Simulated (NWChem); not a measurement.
System: C4H4O2; SMILES C=C=C1OCO1

The following NWChem deck was run.

```
start job
memory heap 200 mb stack 900 mb global 1100 mb
geometry units angstroms noautosym nocenter noautoz
  C      0.000000     0.000000     2.648896
  C      0.000000     0.000000     1.340032
  C      0.000000     0.000000     0.037883
  O      0.000000     1.029162    -0.897161
  C      0.000000     0.000000    -1.895283
  O      0.000000    -1.029162    -0.897161
  H      0.923630     0.000000     3.231422
  H     -0.923630     0.000000     3.231422
  H     -0.909243     0.000000    -2.507007
  H      0.909243     0.000000    -2.507007
end
basis spherical
  C library 6-31g*
  O library 6-31g*
  H library 6-31g*
end
dft
  xc b3lyp
  iterations 150
end
cosmo
  do_cosmo_smd true
  solvent propanol
end
task dft energy
```

NWChem printed, in part:

```
             Northwest Computational Chemistry Package (NWChem) 7.3.0
             --------------------------------------------------------

                             Geometry "geometry" -> ""
                             -------------------------

 Output coordinates in angstroms (scale by  1.889725989 to convert to a.u.)

  No.       Tag          Charge          X              Y              Z
 ---- ---------------- ---------- -------------- -------------- --------------
    1 C                    6.0000     0.00000000     0.00000000     2.64889600
    2 C                    6.0000     0.00000000     0.00000000     1.34003200
    3 C                    6.0000     0.00000000     0.00000000     0.03788300
    4 O                    8.0000     0.00000000     1.02916200    -0.89716100
    5 C                    6.0000     0.00000000     0.00000000    -1.89528300
    6 O                    8.0000     0.00000000    -1.02916200    -0.89716100
    7 H                    1.0000     0.92363000     0.00000000     3.23142200
    8 H                    1.0000    -0.92363000     0.00000000     3.23142200
    9 H                    1.0000    -0.90924300     0.00000000    -2.50700700
   10 H                    1.0000     0.90924300     0.00000000    -2.50700700

 Effective nuclear repulsion energy (a.u.)     214.9804965938

                                 NWChem DFT Module
                                 -----------------

 Summary of "ao basis" -> "ao basis" (spherical)
 ------------------------------------------------------------------------------
       Tag                 Description            Shells   Functions and Types
 ---------------- ------------------------------  ------  ---------------------
 C                           6-31g*                  6       14   3s2p1d
 O                           6-31g*                  6       14   3s2p1d
 H                           6-31g*                  2        2   2s

 in cosmo_initialize ...
 calling solv_data for solv:propanol

 solvent parameters
 solvname_short: propanol
 solvname_long:  1-propanol
 dielec:       20.5240
 dielecinf:     1.9182
 nonaqueous SMD model solvent descriptors
 dielec:       20.5240
 sola:          0.3700
 solb:          0.4800
 solc:          0.0000
 solg:         33.5700
 solh:          0.0000
 soln:          1.3850

          ---------------
          -cosmo- solvent
          ---------------
 Cosmo: York-Karplus, doi: 10.1021/jp992097l
 dielectric constant -eps-     =  20.52
 screen = (eps-1)/(eps    )    =   0.95128
 surface charge correction     = lagrangian

   van der Waals surface
 --------------------------

[...]

                                COSMO-SMD solvation results
                                ---------------------------

             internal energy in gas <Psi(g)|H|Psi(g)> =      -305.148859933791
         internal energy in solvent <Psi(s)|H|Psi(s)> =      -305.147140177554
                               delta internal energy  =         0.001719756237 (    1.08 kcal/mol)
   total free energy in solvent <Psi(s)|H+V/2|Psi(s)> =      -305.158691312149
 polarization energy contribution <Psi(s)|V/2|Psi(s)> =        -0.011551134595 (   -7.25 kcal/mol)
    total free energy in solvent including G(SMD-CDS) =      -305.154124116890
                       G(SMD-CDS) energy contribution =         0.004567195259 (    2.87 kcal/mol)
     1 M fixed-concentration free energy of solvation =        -0.005264183099 (   -3.30 kcal/mol)

                       DFT Final Molecular Orbital Analysis
                       ------------------------------------

 Vector   20  Occ=2.000000D+00  E=-3.359559D-01
              MO Center= -2.0D-08,  3.7D-09, -9.0D-01, r^2= 1.6D+00
   Bfn.  Coefficient  Atom+Function         Bfn.  Coefficient  Atom+Function
  ----- ------------  ---------------      ----- ------------  ---------------
    45      0.472760   4 O  px               73     -0.472760   6 O  px
    49      0.350839   4 O  px               77     -0.350839   6 O  px
    38      0.027732   3 C  d -2             66      0.026182   5 C  d -2

 Vector   21  Occ=2.000000D+00  E=-2.917707D-01
              MO Center= -5.3D-10, -1.2D-11,  1.8D+00, r^2= 1.9D+00
   Bfn.  Coefficient  Atom+Function         Bfn.  Coefficient  Atom+Function
  ----- ------------  ---------------      ----- ------------  ---------------
    18      0.398200   2 C  py                4      0.392514   1 C  py
     8      0.276231   1 C  py               22      0.239868   2 C  py
    46      0.092217   4 O  py               74      0.092217   6 O  py
    47     -0.086224   4 O  pz               75      0.086224   6 O  pz
    50      0.076800   4 O  py               78      0.076800   6 O  py

 Vector   22  Occ=2.000000D+00  E=-2.183797D-01
              MO Center= -1.0D-09, -1.5D-09,  4.5D-01, r^2= 3.2D+00
   Bfn.  Coefficient  Atom+Function         Bfn.  Coefficient  Atom+Function
  ----- ------------  ---------------      ----- ------------  ---------------
    17      0.395620   2 C  px               21      0.313068   2 C  px
    31      0.277943   3 C  px               45     -0.273644   4 O  px
    73     -0.273644   6 O  px               49     -0.213389   4 O  px
    77     -0.213389   6 O  px               35      0.150980   3 C  px
    90     -0.139751   9 H  s                92      0.139751  10 H  s

 Vector   23  Occ=0.000000D+00  E=-3.424822D-02
              MO Center= -2.3D-10,  6.5D-10,  1.3D+00, r^2= 3.6D+00
   Bfn.  Coefficient  Atom+Function         Bfn.  Coefficient  Atom+Function
  ----- ------------  ---------------      ----- ------------  ---------------
     8      0.513297   1 C  py                4      0.404428   1 C  py
    22     -0.369158   2 C  py               48      0.326613   4 O  s
    76     -0.326613   6 O  s                18     -0.323409   2 C  py
    64     -0.272012   5 C  py               36     -0.238627   3 C  py
    32     -0.222985   3 C  py               60     -0.171575   5 C  py

[...]
```

Level: B3LYP/6-31G* (spherical d), SMD on the gas-phase geometry. Geometry: optimised at B3LYP/6-31G* (spherical d). Solvent: 1-propanol.
